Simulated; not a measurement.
All-electron atom: the arsenic ion As2+ in [Ar] 3d10 4s2 4p1 (the NIST ground configuration).

Method: scalar-relativistic Kohn-Sham, r2SCAN, spin-polarised, spherical densities, finite nucleus; open shells are filled with parallel spins first; meta-GGA in the generalised Kohn-Sham scheme; Fermi nuclear charge, rms radius 4.0968 fm; computed with a radial shooting solver on a logarithmic mesh with Libxc functionals.

Energy parts (hartree):
part                       energy
total                 -2260.17676
kinetic                2303.80746
electron-nucleus      -5423.94928
Hartree                 943.35524
exchange-correlation    -83.39018

Orbitals (lengths in bohr, moments of r in powers of bohr; <r^-3> diverges for s and p1/2; r(max) is where P^2 peaks; r(90%) holds 90 % of the orbital's charge):
| orbital | occ. | eigenvalue (hartree) | <r^-3> | r(max) | r(90%) |
|---|---|---|---|---|---|
| 1s up | 1 | -432.6678 | - | 0.02974 | 0.0813 |
| 1s down | 1 | -432.6647 | - | 0.02974 | 0.0813 |
| 2s up | 1 | -55.89817 | - | 0.1699 | 0.313 |
| 2s down | 1 | -55.89795 | - | 0.1699 | 0.313 |
| 2p up | 3 | -49.03816 | 1107 | 0.1363 | 0.289 |
| 2p down | 3 | -49.03605 | 1107 | 0.1364 | 0.289 |
| 3s up | 1 | -7.98294 | - | 0.5209 | 0.891 |
| 3s down | 1 | -7.98048 | - | 0.5210 | 0.891 |
| 3p up | 3 | -5.83340 | 153.1 | 0.5209 | 0.944 |
| 3p down | 3 | -5.83044 | 153.0 | 0.5210 | 0.944 |
| 3d up | 5 | -2.31457 | 16.91 | 0.4789 | 1.13 |
| 3d down | 5 | -2.30940 | 16.96 | 0.4789 | 1.12 |
| 4s up | 1 | -1.27194 | - | 1.577 | 2.68 |
| 4s down | 1 | -1.21468 | - | 1.567 | 2.66 |
| 4p up | 1 | -0.85931 | 12.23 | 1.822 | 3.16 |
| 4p down | 0 | -0.79369 | 12.87 | 1.801 | 3.09 |

The highest occupied level is 4p up at -23.383 eV. The density falls to 0.001 e/bohr^3 at r = 3.55 bohr. The electron density at the nucleus is 3.598e+04 e/bohr^3 (large components only). Summed over all electrons, <r^2> = 22.19 bohr^2, which gives a Langevin (diamagnetic) susceptibility term of -17.6 x 10^-6 cm^3/mol. For comparison, the ionisation energy in NIST's Atomic Spectra Database is 28.35 eV (measured). In exact Kohn-Sham theory the highest level is minus the ionisation energy, but local and semilocal functionals leave it too shallow, through self-interaction and a potential that decays too fast; potentials with the right tail come closer. The spin density at the nucleus is -0.7809 e/bohr^3 (1s -0.1606, 2s 0.0920, 3s 0.1747, 4s -0.8871). Spin moment in Bohr magnetons: 1.

Timing: the run behind this took 0.23 s on one thread of Arm Neoverse N1. The host was shared, so the time is rough.
